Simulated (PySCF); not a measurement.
Species: C₇H₁₆Si₂.
Geometry (PBE0-D3(BJ)/def2-SVP, Å), atoms numbered from 1 in this order:
```xyz
25
C7H16Si2 angstrom
C     -2.209   -0.750    1.315
C     -2.698    0.653    0.890
C     -1.594    1.230   -0.018
C     -0.783    0.013   -0.483
Si     0.924    0.418   -1.172
C      2.091    1.126    0.161
Si     2.995   -0.549    0.144
C      2.022   -1.128   -1.386
C     -0.781   -0.875    0.768
H     -2.845   -1.527    0.862
H     -2.253   -0.905    2.403
H     -2.886    1.306    1.756
H     -3.651    0.581    0.345
H     -1.994    1.821   -0.856
H     -0.944    1.906    0.564
H     -1.346   -0.509   -1.281
H      0.802    1.266   -2.403
H      2.717    1.957   -0.203
H      1.632    1.436    1.112
H      4.479   -0.468   -0.041
H      2.710   -1.369    1.363
H      2.631   -1.112   -2.304
H      1.520   -2.105   -1.324
H     -0.060   -0.480    1.507
H     -0.489   -1.916    0.564
```

Level of theory: PySCF, PBE0-D3(BJ)/def2-SVP geometry optimisation, gas phase.

Masses are those of the commonest isotopes; rigid-rotor values at the optimised geometry. The values belong to one conformer with, in the numbering `[CH2:1]1[CH2:2][CH2:3][CH:4]([SiH:5]2[CH2:6][SiH2:7][CH2:8]2)[CH2:9]1`, C3–C4–Si5–C6 66°, C9–C1–C2–C3 6°, C1–C2–C3–C4 19°, C2–C3–C4–Si5 -162°, C4–Si5–C6–Si7 106°.

(1) What are A, B and C (GHz)?

(2) Classify the top.

(3) Is it planar, by Δ = Ic − Ia − Ib?

(4) Give the other two planar moments, Paa and Pbb, and the rms extents of the mass along the axes.

(5) Where do the levels up to J = 5 lie, in MHz?

(6) Predict some low-J microwave lines.

(7) Estimate the classical rotational partition function at 100 K, 200 K and 500 K.

Results:

(1) Ia = 212.41, Ib = 751.48, Ic = 796.39 u·Å²; 505379 MHz·u·Å²/I gives 2379, 672.5 and 634.6 MHz, that is A = 2.3793, B = 0.6725, C = 0.6346 GHz.

(2) A near-prolate asymmetric top. Ray's parameter κ = (2B − A − C)/(A − C) = -0.957; −1 is the prolate and +1 the oblate limit.

(3) Not planar: Δ = Ic − Ia − Ib = -167.50 u·Å². For a rigid frame Δ = −2 Σ m c², so Σ m c² = 83.75 u·Å² lies off the ab plane: 25.89 from hydrogen and 57.85 from heavier atoms. The atom farthest from that plane is 2.08 Å away.

(4) Paa = Σ m a² = (Ib + Ic − Ia)/2 = 667.73 and Pbb = Σ m b² = (Ia + Ic − Ib)/2 = 128.66 u·Å². With the mass M = 156.08 u, the rms extents √(P/M) along a, b and c are 2.07, 0.91, 0.73 Å.

(5) Above 0(0,0):
J = 1: 1(0,1) 1307, 1(1,1) 3014, 1(1,0) 3052
J = 2: 2(0,2) 3921, 2(1,2) 5590, 2(1,1) 5704, 2(2,1) 10824, 2(2,0) 10825
J = 3: 3(0,3) 7839, 3(1,3) 9454, 3(1,2) 9682, 3(2,2) 14746, 3(2,1) 14749, 3(3,1) 23375, 3(3,0) 23375
J = 4: 4(0,4) 13062, 4(1,4) 14606, 4(1,3) 14985, 4(2,3) 19973, 4(2,2) 19983, 4(3,2) 28604, 4(3,1) 28604, 4(4,1) 40683, 4(4,0) 40683
J = 5: 5(0,5) 19585, 5(1,5) 21044, 5(1,4) 21612, 5(2,4) 26508, 5(2,3) 26529, 5(3,3) 35142, 5(3,2) 35142, 5(4,2) 47220, 5(4,1) 47220, 5(5,1) 62751, 5(5,0) 62751
The levels of one J sum to (2J + 1)J(J + 1)(A + B + C)/3.

(6) The dipole components are |μa| = 0.75 D, |μb| = 0.05 D, |μc| = 0.18 D. The squared components, which scale the intensities, stand as 1.00 : 0.00 : 0.06 (a : b : c). Some lines, for components of 0.1 D or more:

```csv
type,branch,"J(Ka,Kc)",MHz,lower level (cm⁻¹)
c,Q,"3(1,3) ← 3(0,3)",1615,0.261
c,Q,"2(1,2) ← 2(0,2)",1669,0.131
a,R,"2(1,2) ← 1(1,1)",2576,0.101
a,R,"2(0,2) ← 1(0,1)",2614,0.044
a,R,"2(1,1) ← 1(1,0)",2652,0.102
c,R,"1(1,0) ← 0(0,0)",3052,0.000
a,R,"3(1,3) ← 2(1,2)",3864,0.186
a,R,"3(0,3) ← 2(0,2)",3919,0.131
a,R,"3(2,1) ← 2(2,0)",3924,0.361
a,R,"3(1,2) ← 2(1,1)",3978,0.190
c,Q,"3(2,2) ← 3(1,2)",5064,0.323
c,Q,"2(2,1) ← 2(1,1)",5120,0.190
c,R,"3(1,2) ← 2(0,2)",5761,0.131
c,R,"2(2,0) ← 1(1,0)",7773,0.102
c,R,"2(2,1) ← 1(1,1)",7810,0.101
c,Q,"3(3,1) ← 3(2,1)",8626,0.492
c,R,"3(2,1) ← 2(1,1)",9045,0.190
c,R,"3(2,2) ← 2(1,2)",9155,0.186
c,R,"3(3,0) ← 2(2,0)",12550,0.361
```

(7) Point group C1, symmetry number σ = 1; q = (√π/σ)·√((kT/h)³/(ABC)), k/h = 20836.6 MHz/K: 167000 at 100 K, 473000 at 200 K, 1870000 at 500 K.

Whether it is a minimum is left open (no frequencies). Constants of a rigid frame at the computed geometry: no zero-point averaging, no centrifugal distortion.

Cost: the PBE0-D3(BJ)/def2-SVP geometry optimisation behind this (25 atoms in its input) took 6.1 min (wall time) on one thread of Arm Neoverse V1, with a peak memory of 1.1 GiB. The host was shared with other jobs.
